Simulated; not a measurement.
Two isomers of C2H9ClSi2: A = `C[SiH2]C[SiH2]Cl`, B = `[SiH3]CC([SiH3])Cl`.

Gas-phase electronic energies from the program, PBE0-D4/def2-TZVP geometries. CCSD(T)/CBS is the MP2 limit (def2-TZVPP, def2-QZVPP) plus CCSD(T) − MP2 in def2-TZVPP, frozen cores. Functionals use def2-TZVPP. B3LYP here is the variant with VWN-RPA as its local correlation; programs differ in this. Each species was taken in one conformer, which may not be the lowest.

Which isomer does CCSD(T)/CBS put lower? Give the gap. (An estimate is asked.)

Computed: A, by 229.0 kJ/mol.

Give E(B) − E(A) in kJ/mol with B2PLYP, CCSD(T)/def2-TZVPP, B3LYP, PBE0-D4, PBE-D4, CCSD/def2-TZVPP, B3LYP-D4. (Estimate.)

The program gave: B2PLYP 231.5, CCSD(T)/def2-TZVPP 226.1, B3LYP 230.5, PBE0-D4 228.7, PBE-D4 220.3, CCSD/def2-TZVPP 229.6, B3LYP-D4 223.9. None reverses the order clearly.

Largest T1 diagnostic: 0.011.

From PBE to PBE0 (25 % exact exchange), in def2-TZVPP and without D4, E(B) − E(A) moves by +7.9 kJ/mol. In def2-TZVPP, CCSD(T) changes the Hartree–Fock value by −14.0 kJ/mol (the triples alone add −3.5 kJ/mol) and MP2 changes it by −6.5 kJ/mol.

Wall-clock times of runs on species here (14 atoms): PBE0-D4/def2-TZVPP single point (2 runs), 1.8 to 3.8 s each; PBE0-D4/def2-TZVP relaxation (2 runs), 16 to 20 s each. They ran on one NVIDIA H100 GPU, with 2 threads of AMD EPYC 7R13. The hosts and some GPUs were shared, so the times are rough. The program was a development build.
